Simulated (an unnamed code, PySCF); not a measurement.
Gas-phase reaction R1 → P1, each structure at its B3LYP-D3(BJ)/def2-TZVP stationary point, reached from a drawn start; harmonic modes at that level show minima.
R1, ClH7OSiSn (SMILES Cl.[SiH3][O][SnH3]) (charge 0, multiplicity 1):
```xyz
11

Si    -1.64196    -0.55777     0.21432
O     -0.18225     0.10541    -0.15870
Sn     1.67002    -0.14471     0.56542
H     -2.00030    -0.27464     1.62630
H     -2.65489     0.03385    -0.68574
H     -1.60977    -2.03028     0.03284
H      1.49638    -1.30958     1.80187
H      2.57459    -0.69259    -0.76595
H      2.11307     1.39467     1.13555
Cl     0.29264     2.18430    -2.33201
H     -0.05763     1.29135    -1.43391
```
P1, ClH7OSiSn (SMILES [OH][SnH3].[SiH3]Cl) (charge 0, multiplicity 1):
```csv
atom,x (Å),y (Å),z (Å)
Si,-1.9184,-0.5864,-0.7657
Cl,-0.4455,-1.8519,-1.5153
H,-3.1891,-1.3338,-0.8755
H,-1.9714,0.6321,-1.5871
H,-1.6324,-0.3051,0.6511
O,0.7358,1.0558,-0.5147
Sn,1.6920,0.5522,1.1571
H,0.9831,0.4931,-1.2565
H,3.3600,0.4246,0.7943
H,1.0543,-0.9331,1.7157
H,1.3316,1.8526,2.1968
```

```csv
level,reaction energy (meV)
HF/def2-TZVPPD,258.7
SVWN5/def2-TZVPPD,266.1
PBE/def2-TZVPPD,163.0
PBE-D3(BJ)/def2-TZVPPD,157.1
PBE-D4/def2-TZVPPD,162.8
BLYP/def2-TZVPPD,245.5
BLYP-D4/def2-TZVPPD,241.9
revPBE-D3(BJ)/def2-TZVPPD,120.4
B97M-V/def2-TZVPPD,199.4
B3LYP-D3(BJ)/def2-TZVPPD,246.0
PBE0-D4/def2-TZVPPD,179.4
BHLYP-D4/def2-TZVPPD,279.8
CAM-B3LYP-D4/def2-TZVPPD,291.7
MP2/def2-SVPD,245.7
MP2/def2-TZVPPD,263.6
MP2/def2-QZVPPD,253.7
SCS-MP2/def2-TZVPPD,268.5
CCSD/def2-SVPD,235.7
CCSD(T)/def2-TZVPPD,259.8
"MP2/CBS(def2-TZVPPD, def2-QZVPPD) + ΔCCSD(T)/def2-TZVPPD",228.5
```

P less R. No zero-point or thermal terms; no spin–orbit coupling. One arrangement of each flexible species, with no search for the lowest. No counterpoise correction.

Cores are frozen in the correlated methods. In cc and def2 sets filled d and f shells under p-block atoms count as core. CBS(a, b) extrapolates the correlation energy as X⁻³ and adds the Hartree–Fock energy of set b.

The values were computed with the unnamed code (Gaussian orbitals); PySCF for the D3/D4 terms. Each number belongs to the level named beside it. Elements past Kr take the def2 small-core potentials, without spin–orbit coupling.

The unnamed code is an electronic-structure program.
